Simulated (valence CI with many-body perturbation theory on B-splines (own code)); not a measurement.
Energy levels of Md⁶²⁺

Calculated by configuration interaction combined with many-body perturbation theory (CI+MBPT): three valence electrons over a frozen Dirac-Fock core [Kr], a basis of 7 s, 7 p, 8 d, 6 f, 4 g, 1 h functions for each j, with the one-electron correlation potential Σ1 (screened to all orders), the two-electron term Σ2, the three-electron term Σ3, Breit, model QED; selected single and double excitations, second order for the rest, scaled by the run's own slope (own B-spline code, finite nucleus).

No measured spectrum was set against this ion. As an estimate, large intervals hold to a few tenths of a per cent, small ones and those within an open d or f shell to about a per cent. Excitations out of the core, of the other parity, are not computed and may begin above about 213 eV (a cautious bound); beyond it only levels of the ground parity were kept, without lifetimes.

Levels 1 to 19 of 19, with energies above the lowest level, (4d3/2^3) J=3/2. "Leading %" is the weight of the configuration and term that name the level; weights of strongly mixed levels are sums over their largest components and can fall short. In the jj column 3d3/2^4 stands for four electrons in 3d with j = 3/2. Lifetimes count E1, E2, E3, M1 and M2 decay at the calculated energies, and are blank where another channel may lead or the interval is too uncertain; long ones can be off by a factor of two.

| No. | Configuration | Term | J | E (eV) | Leading % | Lifetime | Leading jj |
| --- | --- | --- | --- | --- | --- | --- | --- |
| 1 | 4d³ | ²D | 3/2 | 0.00 | 43 |  | 4d3/2^3 (100 %) |
| 2 | 4d³ | ⁴F | 5/2 | 89.79 | 78 | 124 ns | 4d3/2^2 4d5/2 (100 %) |
| 3 | 4d³ | ⁴P | 3/2 | 93.03 | 38 | 160 ns | 4d3/2^2 4d5/2 (100 %) |
| 4 | 4d³ | ²H | 9/2 | 96.08 | 50 |  | 4d3/2^2 4d5/2 (100 %) |
| 5 | 4d³ | ²G | 7/2 | 96.44 | 51 | 85.2 μs | 4d3/2^2 4d5/2 (99 %) |
| 6 | 4d³ | ⁴P | 1/2 | 96.49 | 55 | 430 ns | 4d3/2^2 4d5/2 (100 %) |
| 7 | 4d³ | ²D | 5/2 | 111.23 | 52 | 1.96 μs | 4d3/2^2 4d5/2 (99 %) |
| 8 | 4d³ | ⁴F | 7/2 | 184.82 | 73 | 74.3 ns | 4d3/2 4d5/2^2 (100 %) |
| 9 | 4d³ | ⁴F | 9/2 | 188.18 | 47 | 125 ns | 4d3/2 4d5/2^2 (100 %) |
| 10 | 4d³ | ⁴P | 3/2 | 190.69 | 40 | 69.0 ns | 4d3/2 4d5/2^2 (100 %) |
| 11 | 4d³ | ²P | 1/2 | 192.60 | 55 | 101 ns | 4d3/2 4d5/2^2 (100 %) |
| 12 | 4d³ | ⁴P | 5/2 | 192.65 | 49 | 117 ns | 4d3/2 4d5/2^2 (99 %) |
| 13 | 4d³ | ²H | 11/2 | 193.86 | 100 | 334 ns | 4d3/2 4d5/2^2 (100 %) |
| 14 | 4d³ | ²F | 7/2 | 198.86 | 73 | 263 ns | 4d3/2 4d5/2^2 (100 %) |
| 15 | 4d³ | ²F | 5/2 | 199.19 | 46 | 202 ns | 4d3/2 4d5/2^2 (100 %) |
| 16 | 4d³ | ²D | 3/2 | 211.50 | 85 | 160 ns | 4d3/2 4d5/2^2 (99 %) |
| 17 | 4d³ | ²G | 9/2 | 283.27 | 46 |  | 4d5/2^3 (100 %) |
| 18 | 4d³ | ²P | 3/2 | 291.03 | 46 |  | 4d5/2^3 (99 %) |
| 19 | 4d³ | ²D | 5/2 | 297.00 | 57 |  | 4d5/2^3 (99 %) |

The ionisation energy to 4d² ³F2 of the next ion comes out as 4195.8 eV (NIST: 4194 ± 15 eV (theoretical)). All 19 levels together are meant to be complete up to 212.57 eV.

The run behind this needed 39 s of wall time on one thread of Intel Xeon at 2.3 GHz. The host was shared, so the time is rough.
